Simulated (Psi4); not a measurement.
Intended: Cl2Pb (SMILES [Cl][Pb][Cl]), singlet, geometry from GFN2-xTB (such geometries of metal compounds can be far from the true shape) (core potentials on Pb), M06-L/def2-SVP run with Psi4 1.11.

Here is a job for Psi4.
```
memory 20 MB

molecule mol {
0 1
Pb
Cl 1 2.481307
Cl 1 2.481307 2 100.788586
}

set basis def2-svp
set reference rks

energy('m06-l')
print_variables()
```

It wrote (shortened):

```
Traceback (most recent call last):
  File "psi4", line 357, in <module>
  File "site-packages/psi4/driver/inputparser.py", line 702, in process_input
  File "__init__.py", line 208, in sub
  File "site-packages/psi4/driver/inputparser.py", line 258, in process_memory_command
  File "site-packages/psi4/driver/p4util/util.py", line 215, in set_memory
psi4.driver.p4util.exceptions.ValidationError: set_memory(): Requested 19.1 MiB (20.0 MB); minimum 250 MiB (263 MB). Please, sir, I want some more.
```

**Question.** Diagnose this run.

**Answer.** The memory is far too small. The program stops before any SCF cycle: `psi4.driver.p4util.exceptions.ValidationError: set_memory(): Requested 19.1 MiB (20.0 MB); minimum 250 MiB (263 MB). Please, sir, I want some more.`. Mend: memory 2 GB.
```diff
-memory 20 MB
+memory 2 GB
```
The mended run converges to -1113.22705 Eh.
